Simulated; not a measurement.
Reactions of `CCCSCC`.

Computed with an electronic-structure code on PBE0-D4/def2-TZVP structures; ΔE is electronic, products minus reactants. CCSD(T)/CBS adds triple-zeta CCSD(T) − MP2 to the extrapolated MP2 energy (def2 sets, frozen cores). This one scheme is used for every species. Functionals use def2-TZVPP. Triplets are unrestricted, without spin–orbit coupling. One conformer a species, not always the lowest.

```csv
reaction,r2SCAN-D4 (kJ/mol),CCSD(T)/CBS(def2) (kJ/mol)
`CCCSCC` + `[NH2][AlH][SiH2]S` → `CS[SiH2][AlH][NH2]` + `CCCSC`,13,16
`CCCSCC` → `CC(C)CCS`,-4,-7
`CCCSCC` + H₂ → `CCCSC` + CH₄,-67,-64
`CCCSCC` + `COB(O)F` → `COB(F)OC` + `CCSCC`,52,56
`CCCSCC` + H₂ → `CCSCC` + CH₄,-69,-66
`CCCSCC` → `CCCSC` + `[CH2]` (triplet),414,439
`CCCSCC` + `OC(F)(F)F` → `CCOC(F)(F)F` + `CCCS`,25,28
`CCCSCC` + NH₃ → `CCSCN` + ethane,29,35
`CCCSCC` + H₂S → `CCSCS` + ethane,16,19
`CCCSCC` + `[SiH3]S` → `CC[SiH2]S` + `CCSC`,-36,-32
```

Largest T1 diagnostic: 0.013, for `[NH2][AlH][SiH2]S`.

Wall-clock times of runs on species here: PBE0-D4/def2-TZVP vibrational analysis (17 runs), 0.15 s to 4.7 min each. They ran on 2 to 4 threads of various AMD EPYC, Arm Neoverse and Intel Xeon processors (where recorded), plus one NVIDIA H100 GPU for one of the runs. Some shared hosts and GPUs; development build.
